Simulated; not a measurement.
`BOC[SiH3]` + `F[SiH2]N[SiH3]` → `F[SiH2]N([SiH3])[SiH3]` + `BOC` at 400 K and 1 bar (ligand exchange at the Si–C bond).

Isolated molecules relaxed with PBE0-D4/def2-TZVP; ΔE leaves out vibrations. CCSD(T)/CBS adds triple-zeta CCSD(T) − MP2 to the extrapolated MP2 energy (def2 sets, frozen cores). This one scheme is used for every species. Each species was taken in one conformer, which may not be the lowest.

```json
{"species": "`BOC[SiH3]`", "CCSD(T)/CBS energy (Eh)": "-431.31867", "H − E (kJ/mol)": "236.2", "S (J/(mol·K))": "355.2"}
{"species": "`F[SiH2]N[SiH3]`", "CCSD(T)/CBS energy (Eh)": "-736.37696", "H − E (kJ/mol)": "194.2", "S (J/(mol·K))": "372.8"}
{"species": "`F[SiH2]N([SiH3])[SiH3]`", "CCSD(T)/CBS energy (Eh)": "-1026.67748", "H − E (kJ/mol)": "245.2", "S (J/(mol·K))": "439.6"}
{"species": "`BOC`", "CCSD(T)/CBS energy (Eh)": "-141.04597", "H − E (kJ/mol)": "188.1", "S (J/(mol·K))": "287.6"}
```

H − E and S are ideal-gas, rigid-rotor, harmonic terms from PBE0-D4/def2-TZVP, for one conformer and one mirror image of each species. 1 Eh = 2625.50 kJ/mol, R = 8.31446 J/(mol·K).

By hand: ΔE, ΔH, ΔS and ΔG.

ΔE = (-1026.67748) + (-141.04597) − (-431.31867) − (-736.37696) = -0.02782 Eh = -73.0 kJ/mol. Δ(H − E) = 245.2 + 188.1 − 236.2 − 194.2 = 2.9, so ΔH = -70.1 kJ/mol. ΔS = 439.6 + 287.6 − 355.2 − 372.8 = -0.8 J/(mol·K). ΔG = -70.1 − 400 × (-0.8)/1000 = -69.8 kJ/mol.

By hand: the equilibrium constant, and the temperature at which ΔG would vanish if ΔH and ΔS stayed fixed.

log₁₀ K = −ΔG/(RT ln 10) = 9.1. ΔG = 0 at ΔH/ΔS = 87625 K, far beyond where these terms or the molecules hold.

The number of gas molecules stays the same, so ΔS is small and ΔH decides. A doubt of 5 kJ/mol in ΔE shifts log₁₀ K by 0.7 here. Other conformers and mirror images would add mixing entropy, several J/(mol·K) or more a flexible species. Modes under 60 cm⁻¹, often nearly free rotors, make the harmonic entropy too high. These are equilibria of isolated gas molecules and say nothing of rates. Largest T1 diagnostic: 0.014 (customary marks: 0.02 for closed shells, 0.045 for open ones).

Wall times of runs on species here (8 to 13 atoms): PBE0-D4/def2-TZVP relaxation (4 runs), 6 s to 2.8 min each on 2 to 4 threads, plus one NVIDIA H100 GPU for one of the runs; PBE0-D4/def2-TZVP vibrational analysis (4 runs), 28 s to 3.6 min each on 2 to 4 threads, plus one NVIDIA H100 GPU for one of the runs. They ran on various AMD EPYC and Arm Neoverse processors. The hosts and some GPUs were shared, and the program was a development build.
